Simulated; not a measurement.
Ionisation ladder of cobalt, from Co to Co21+. Each ion is in the ground configuration listed by NIST, and IE = E(next ion) - E(this ion). Calculated with a radial shooting solver on a logarithmic mesh with Libxc functionals: scalar-relativistic Kohn-Sham, PBE, spin-unpolarised, spherical densities, point nucleus.

species  configuration  E (hartree)  IE, Delta-SCF (eV)  <r> HOMO (bohr)  IE, NIST (eV)       kind  error (eV)
Co        [Ar] 3d7 4s2  -1393.14598               6.471             2.89          7.881       exp.      -1.410
Co+           [Ar] 3d8  -1392.90816              19.345             1.14         17.084       exp.      +2.260
Co2+          [Ar] 3d7  -1392.19726              35.870             1.02           33.5  semi-emp.      +2.370
Co3+          [Ar] 3d6  -1390.87907              55.352            0.940           51.3  semi-emp.      +4.082
Co4+          [Ar] 3d5  -1388.84494              77.327            0.879           79.5  semi-emp.      -2.173
Co5+          [Ar] 3d4  -1386.00321              101.51            0.829          102.0  semi-emp.        -0.5
Co6+          [Ar] 3d3  -1382.27277              127.71            0.788          128.9  semi-emp.        -1.2
Co7+          [Ar] 3d2  -1377.57943              155.80            0.753            158  semi-emp.        -2.0
Co8+          [Ar] 3d1  -1371.85393              185.67            0.722          186.1       exp.        -0.5
Co9+              [Ar]  -1365.03074              276.42            0.714          275.4  semi-emp.        +1.0
Co10+     [Ne] 3s2 3p5  -1354.87241              307.85            0.700          305.3  semi-emp.        +2.5
Co11+     [Ne] 3s2 3p4  -1343.55902              340.10            0.687          336.1  semi-emp.        +4.0
Co12+     [Ne] 3s2 3p3  -1331.06057              373.10            0.674            379  semi-emp.        -5.4
Co13+     [Ne] 3s2 3p2  -1317.34951              406.76            0.662            410  semi-emp.        -3.2
Co14+     [Ne] 3s2 3p1  -1302.40153              440.95            0.651            441  semi-emp.        -0.1
Co15+         [Ne] 3s2  -1286.19689              513.21            0.648          512.0  semi-emp.        +1.3
Co16+         [Ne] 3s1  -1267.33669              547.25            0.639         546.59  semi-emp.        +0.7
Co17+             [Ne]  -1247.22565              1405.0            0.220         1397.2       exp.        +7.8
Co18+     [He] 2s2 2p5  -1195.59126              1509.1            0.216           1505       exp.        +4.6
Co19+     [He] 2s2 2p4  -1140.13418              1615.5            0.212           1606  semi-emp.        +9.5
Co20+     [He] 2s2 2p3  -1080.76455              1724.3            0.209           1724  semi-emp.        +0.3
Co21+     [He] 2s2 2p2  -1017.39934              1835.0            0.205           1844  semi-emp.        -9.0

Reference values: NIST Atomic Spectra Database (exp. = measured, semi-emp. = semi-empirical, theory = theoretical value adopted there). Errors are taken from the NIST values before rounding. The ionisation energy per charge of the ion left behind rises most, in proportion, at Co17+ ([Ne]), from 32.191 to 78.058 eV. Against the entries that are not theoretical the mean signed error is +0.3 % and the largest -17.9 %. Spin polarisation and multiplet splitting are left out, so open shells lie too high by an amount that depends on their filling.

Beside tabulated values, note that spin-unpolarised runs miss the spin-polarisation part of the exchange energy of open shells.

Run times: 23 timed runs behind this took 0.04 to 0.1 s of wall time each (median 0.06 s), on one thread (processor not recorded).
